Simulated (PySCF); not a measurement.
**Vibration and rotation of FrS**

UHF-CCSD(T) constants of FrS, ²Π (doublet), unpaired electrons π ↑ (basis Fr cc-pVTZ-X2C, S cc-pVTZ-DK; spin-free X2C with a Gaussian nucleus; PySCF 2.14; masses 223.0197 and 31.9721 u):

| Property | Result |
| --- | --- |
| ωe | 187.0 cm⁻¹ |
| ωexe | 0.642 cm⁻¹ |
| Be | 0.06121 cm⁻¹ |
| αe | 0.000285 cm⁻¹ |
| D (centrifugal) | 2.62e-08 cm⁻¹ |
| De to Fr + S | 2.44 eV |

Task: Give the vibrational terms G(v) and spacings up to v = 6.

Result: G(v) = ωe(v+½) − ωexe(v+½)².

```tsv
v	G(v) (cm⁻¹)	G(v) − G(v−1)	Bv (cm⁻¹)
0	93.3		0.06107
1	279.1	185.7	0.06078
2	463.5	184.4	0.06050
3	646.6	183.1	0.06021
4	828.5	181.9	0.05993
5	1009.1	180.6	0.05964
6	1188.4	179.3	0.05936
```

Task: How well does the Morse estimate ωe²/(4ωexe) reproduce De, and what is D0?

Result: It gives 1.69 eV, 69 % of the computed De. D0 = De − G(0) = 2.44 − 0.01 = 2.43 eV.

Correlated steps freeze 39 core orbitals. These are scalar-relativistic numbers at best; spin–orbit coupling would shift them, the dissociation energy most. The state is the lowest determinant that a PBE0 search found; another state may lie lower at other levels.
